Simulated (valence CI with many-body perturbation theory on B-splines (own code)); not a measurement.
**Ladder of approximations for Bk LXXXV**

Calculated by valence CI with perturbative core correlation (CI+MBPT): three valence electrons over a frozen Dirac-Fock core [Ne], radial functions for each j: 11 s, 11 p, 9 d, 7 f, 5 g, 2 h, 1 i, with the one-electron correlation potential Σ1 (screened to all orders), the two-electron term Σ2, the three-electron term Σ3, Breit, model QED; selected single and double excitations, second order for the rest (own B-spline code, finite nucleus).

The last digits are not significant, and no measured levels were compared; by estimate large intervals hold to a few tenths of a per cent, small ones and those within an open d or f shell to about a per cent.

Each rung adds one term. CI alone is the Dirac-Coulomb CI over the frozen core; QED comes last and gives the full result, which names the levels. Energies are above (3s^2 3p1/2) J=1/2 on the same rung, in eV.

Levels are named by their leading jj configuration (3d3/2^4 stands for four electrons in 3d with j = 3/2), which in mixed levels can hold well under half, so a name can repeat and another be missing. Letters in brackets count levels of one name in rising energy.

```csv
Level,CI alone
(3s 3p1/2^2) J=1/2,267.2
(3s^2 3p3/2) J=3/2,1398.4
(3s 3p1/2 3p3/2) J=3/2 [a],1619.2
(3s 3p1/2 3p3/2) J=5/2,1648.3
(3s 3p1/2 3p3/2) J=3/2 [b],1670.3
(3s 3p1/2 3p3/2) J=1/2,1689.8
(3s^2 3d3/2) J=3/2,1742.1
(3s 3p1/2 3d3/2) J=3/2 [a],1917.6
(3p1/2^2 3p3/2) J=3/2,1944.2
(3s 3p1/2 3d3/2) J=5/2,1949.6
(3s 3p1/2 3d3/2) J=1/2,1988.3
(3s 3p1/2 3d3/2) J=3/2 [b],2007.0
(3s^2 3d5/2) J=5/2,2011.9
(3s 3p1/2 3d5/2) J=5/2 [a],2237.8
(3p1/2^2 3d3/2) J=3/2,2240.8
(3s 3p1/2 3d5/2) J=7/2,2263.1
```

Task: What do these energies become with core correlation, Breit and QED?

Result: (3s 3p1/2^2) J=1/2 266.7 (-0.45); (3s^2 3p3/2) J=3/2 1384.0 (-14.38); (3s 3p1/2 3p3/2) J=3/2 [a] 1604.4 (-14.85); (3s 3p1/2 3p3/2) J=5/2 1631.3 (-17.05); (3s 3p1/2 3p3/2) J=3/2 [b] 1653.3 (-16.95); (3s 3p1/2 3p3/2) J=1/2 1674.3 (-15.56); (3s^2 3d3/2) J=3/2 1723.0 (-19.15); (3s 3p1/2 3d3/2) J=3/2 [a] 1898.4 (-19.16); (3p1/2^2 3p3/2) J=3/2 1926.2 (-17.94); (3s 3p1/2 3d3/2) J=5/2 1927.8 (-21.82); (3s 3p1/2 3d3/2) J=1/2 1968.5 (-19.89); (3s 3p1/2 3d3/2) J=3/2 [b] 1987.1 (-19.99); (3s^2 3d5/2) J=5/2 1987.2 (-24.67); (3s 3p1/2 3d5/2) J=5/2 [a] 2212.9 (-24.92); (3p1/2^2 3d3/2) J=3/2 2220.2 (-20.53); (3s 3p1/2 3d5/2) J=7/2 2235.5 (-27.61).

Task: How does the ionisation energy move along the ladder, and which term matters most?

Result: CI alone 13328, + Σ1 13330, + Σ2 13330, + Σ3 13330, + Breit 13302, + QED 13299 eV. The largest step is Breit, -28 eV. NIST lists 13300 ± 200 eV (theoretical).

Timing: the run behind this took 1.7 min (wall time) on one thread of Arm Neoverse V1. The host was shared, so the time is rough.
